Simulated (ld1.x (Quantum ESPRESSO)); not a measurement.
# Building the PAW potential for Pa (Z = 91) (Wu–Cohen, scalar-relativistic).

ld1.x (Quantum ESPRESSO) 7.5 input, shortened:

```
&input
   title='Pa', zed=91., rel=1, dft='WC', iswitch=3,
   config='[Rn] 5f2 6d2 7s1 7p0'
 /
 &inputp
   pseudotype=3, lpaw=.true., tm=.true., lloc=-1, rcloc=1.20,
   nlcc=.true., new_core_ps=.true., rcore=1.20,
   which_augfun='BESSEL', rmatch_augfun=0.85
 /
8
6S  1  0   2.00   0.00  2.20  2.35  0.0
7S  2  0   1.00   0.00  2.20  2.35  0.0
6P  2  1   6.00   0.00  2.40  2.90  0.0
7P  3  1   0.00   0.00  2.40  2.90  0.0
5D  3  2  10.00   0.00  1.20  1.35  0.0
6D  4  2   2.00   0.00  1.20  1.35  0.0
5F  4  3   2.00   0.00  1.70  1.85  0.0
5F  4  3   0.00   0.40  1.70  1.85  0.0
 &test
   configts(1)='5d10 5f2 6s2 6p6 6d2 7s1 7p0'
 /
```

All-electron outer shells of the reference configuration (Wu–Cohen, scalar-relativistic, ld1.x):

```csv
shell,level (eV),outermost node (bohr),outermost maximum (bohr)
5s,-293.86,0.38,0.65
5p,-196.07,0.41,0.71
5d,-92.25,0.43,0.82
6s,-44.85,0.80,1.39
6p,-21.62,0.91,1.65
7s,-3.86,1.80,3.58
6d,-1.92,1.10,2.53
5f,-1.56,0.45,1.11
7p,-0.98,2.28,5.09
```

(1) Is the overlap operator S = 1 + Σ q|β⟩⟨β| positive definite (Bessel basis up to 400 Ry)?

## Answers

(1) No: its lowest eigenvalue is -0.618, in the d channel, so the generalised eigenproblem breaks down once the basis is large enough.

Test run stopped at test 1 of 7 (negative rho).

The ghost test of this file was not conclusive. Its overlap operator is not positive definite in a basis up to 400 Ry (lowest eigenvalue s -0.32, p -0.35, d -0.62), so the file is unfit for use: the generalised eigenproblem breaks down once the basis is large enough, and its test numbers describe a broken file.

The run behind this took 1.9 s (wall time) on one thread (processor not recorded).
